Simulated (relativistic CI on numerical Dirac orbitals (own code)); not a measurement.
Charge states of radium

Method of calculation: Dirac-Coulomb-Breit CI, KLI orbitals optimised for each configuration, a model potential for QED, valence Slater integrals scaled by 0.9 (own radial code, finite nucleus).

Each species is treated in one configuration, given outside its closed core. Radial values are for the open shell of highest l, unscaled and averaged over j; ζ includes the Breit term. Labels give the leading LS character, summed over repeated terms.

| Ion | Configuration | Its lowest level | LS weight (%) | ζ (cm⁻¹) | F² (cm⁻¹) | F⁴ (cm⁻¹) | ⟨r⟩ (bohr) | ⟨r²⟩ (bohr²) |
| --- | --- | --- | --- | --- | --- | --- | --- | --- |
| Ra | 7s² | ¹S0 | 100 |  |  |  |  |  |
| Ra+ | 7s | ²S1/2 | 100 |  |  |  | 4.458 | 22.23 |
| Ra2+ | 4f¹⁴5d¹⁰6s²6p⁶ | ¹S0 | 100 |  |  |  |  |  |
| Ra3+ | 4f¹⁴5d¹⁰6s²6p⁵ | ²P°3/2 | 100 | 33590 |  |  | 2.002 | 4.494 |
| Ra4+ | 4f¹⁴5d¹⁰6s²6p⁴ | ³P2 | 75 | 35990 | 55630 |  | 1.946 | 4.228 |
| Ra5+ | 4f¹⁴5d¹⁰6s²6p³ | J = 3/2 (mixed) | 40 | 38430 | 57230 |  | 1.895 | 4 |
| Ra6+ | 4f¹⁴5d¹⁰6s²6p² | ³P0 | 76 | 40920 | 58710 |  | 1.848 | 3.8 |
| Ra7+ | 4f¹⁴5d¹⁰6s²6p | ²P°1/2 | 100 | 43450 |  |  | 1.805 | 3.622 |
| Ra8+ | 4f¹⁴5d¹⁰6s² | ¹S0 | 100 |  |  |  |  |  |
| Ra9+ | 4f¹⁴5d¹⁰6s | ²S1/2 | 100 |  |  |  | 1.508 | 2.52 |
| Ra10+ | 4f¹⁴5d¹⁰ | ¹S0 | 100 |  |  |  |  |  |
| Ra11+ | 4f¹⁴5d⁹ | ²D5/2 | 100 | 18880 |  |  | 0.948 | 1.013 |
| Ra12+ | 4f¹⁴5d⁸ | ³F4 | 91 | 19590 | 113000 | 77330 | 0.9344 | 0.9831 |
| Ra13+ | 4f¹⁴5d⁷ | ⁴F9/2 | 68 | 20310 | 114600 | 78560 | 0.9216 | 0.9553 |
| Ra14+ | 4f¹⁴5d⁶ | J = 4 (mixed) | 46 | 21040 | 116100 | 79750 | 0.9093 | 0.9292 |
| Ra15+ | 4f¹⁴5d⁵ | J = 5/2 (mixed) | 31 | 21770 | 117600 | 80890 | 0.8975 | 0.9047 |
| Ra16+ | 4f¹⁴5d⁴ | ³P0 | 56 | 22510 | 119100 | 82000 | 0.8862 | 0.8816 |
| Ra17+ | 4f¹⁴5d³ | ⁴F3/2 | 55 | 23260 | 120500 | 83080 | 0.8753 | 0.8597 |
| Ra18+ | 4f¹⁴5d² | ³F2 | 78 | 24010 | 121900 | 84120 | 0.8648 | 0.8389 |
| Ra19+ | 4f¹⁴5d | ²D3/2 | 100 | 24770 |  |  | 0.8546 | 0.8191 |
| Ra20+ | 4f¹⁴ | ¹S0 | 100 |  |  |  |  |  |
| Ra21+ | 4d¹⁰4f¹⁴5s²5p⁵ | ? | ? | ? | ? | ? | ? | ? |
| Ra22+ | 4d¹⁰4f¹⁴5s²5p⁴ | ³P2 | 70 | 261000 | 141900 |  | 0.7464 | 0.6224 |
| Ra23+ | 4d¹⁰4f¹⁴5s²5p³ | J = 3/2 (mixed) | 47 | 266600 | 142900 |  | 0.7403 | 0.6122 |

(1) Fill in the row of Ra21+.

At low charge ζ of a weakly bound d or f electron comes out too small.

Answers

(1) Its lowest level ²P°3/2; LS weight (%) 100; ζ (cm⁻¹) 255500; ⟨r⟩ (bohr) 0.7526; ⟨r²⟩ (bohr²) 0.6328.

Time and hardware: 24 timed runs behind this needed 0.17 to 0.3 s of wall time each (median 0.21 s), on one thread (processor not recorded).
